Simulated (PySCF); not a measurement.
Compound: C2H7BFN.
SMILES with atom numbers: `[CH3:1][NH:2][B:3]([CH3:4])[F:5]` (hydrogens: H6, H7, H8 on C1; H9 on N2; H10, H11, H12 on C4)

Theory: PBE0-D3(BJ)/def2-SVP geometry optimisation, gas phase (PySCF).

**Question.** List the bond lengths, angles and torsions at this level.

**Answer.** 
```csv
bond,length (pm),order
C1–N2,143.7,single
N2–B3,140.0,single
B3–C4,157.1,single
B3–F5,135.0,single
"C1–H6, C1–H7, C1–H8",110.2,single
N2–H9,101.5,single
"C4–H10, C4–H11, C4–H12",110.1,single
```

Bonds in one row agree within 1 pm and their mean is given. Orders are formal, as drawn. A selection of angles:
```csv
angle,degrees
N2–C1–H6,110.0
N2–C1–H7,112.1
H6–C1–H7,107.4
C1–N2–B3,129.1
C1–N2–H9,114.7
B3–N2–H9,116.2
N2–B3–C4,126.7
N2–B3–F5,115.7
C4–B3–F5,117.7
B3–C4–H10,109.5
B3–C4–H12,115.2
H10–C4–H11,106.1
H10–C4–H12,108.1
```

Dihedral angles: C1–N2–B3–C4 0° (synperiplanar). The mirror-image conformer, all signs reversed, is as good.

B3 (three-coordinate boron) is planar (angles 126.7°, 117.7° and 115.7°, sum 360.0°, 0.00 Å off the plane of its three neighbours). The 5 heavy atoms lie in one plane (0.000 Å rms). Of the pairs four or more bonds apart, H6···H12 is among the closest relative to their van der Waals radii: 2.17 Å, 90 % of the sum of Bondi's values. N2 (boron-bound nitrogen) is planar (angles 129.1°, 116.2° and 114.7°, sum 360.0°, 0.00 Å off the plane of its three neighbours).

Point group: near Cs, missed by 0.12 Å at most; the miss may be what the optimiser left on a soft mode. Not checked by PBE0-D3(BJ)/def2-SVP frequencies. The numbers are those of one conformer.

Timing: the PBE0-D3(BJ)/def2-SVP geometry optimisation behind this (12 atoms in its input) took 43 s (wall time) on one thread of Arm Neoverse V1, with a peak memory of 0.43 GiB. The host was shared with other jobs, which can slow a run.
